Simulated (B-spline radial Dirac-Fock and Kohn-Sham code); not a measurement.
# Mt 5f5/2: cross section and angular parameters

System: the Mt atom in the configuration [Rn] 5f14 6d7 7s2 (predicted ground configuration); threshold 61.68 eV (orbital energy of the model). The computed values come from a radial finite-basis atomic code: Dirac-Hartree-Slater photoionisation with a Latter tail; cross sections with all multipoles, angular parameters from the dipole term and its interference with E2.

For linearly polarised light dσ/dΩ = σ/(4π) [1 + β P₂(cos θ) + (δ + γ cos²θ) sin θ cos φ], with θ from the polarisation vector and φ the angle between the beam and the projection of the electron momentum on the plane normal to the polarisation.

```
hν (eV)  σ (kb)       β       γ       δ
   75.4     652   1.184  -0.011  -0.001
     80       ?       ?       ?       ?
   80.8     735   1.565  -0.003   0.000
    122    7410   0.408  -0.007   0.005
    138   11600   0.319  -0.011   0.004
    265     305   1.556  -0.399   0.000
    281     162   1.734  -0.679   0.043
    400     139  -0.730  -0.142   0.157
    908     195   0.651   0.010  -0.001
   1070     156   0.780  -0.018   0.001
   1470    88.3   0.967  -0.030   0.016
   2060    41.7   1.090   0.040   0.042
   2150    37.6   1.100   0.056   0.045
   2380    29.2   1.122   0.101   0.054
   2440    27.3   1.126   0.113   0.057
   2740    20.2   1.142   0.176   0.068
   2820    18.6   1.144   0.194   0.071
   2920    17.0   1.147   0.216   0.075
   3620    9.24   1.153   0.372   0.100
   4000    6.88   1.149   0.456   0.113
   4560    4.62   1.138   0.575   0.131
 5414.7    2.68   1.116   0.748   0.158
   6000    1.92   1.098   0.858   0.177
   6010    1.91   1.098   0.859   0.177
 8047.8   0.706   1.033   1.194   0.239
 9251.7   0.431   0.997   1.362   0.274
   9470   0.396   0.990   1.390   0.280
  11300   0.207   0.940   1.610   0.332
  13400   0.109   0.887   1.824   0.389
```

**Question.** Give the values at 80 eV.

**Answer.** σ = 717 kb, β = 1.521, γ = -0.004, δ = 0.000.
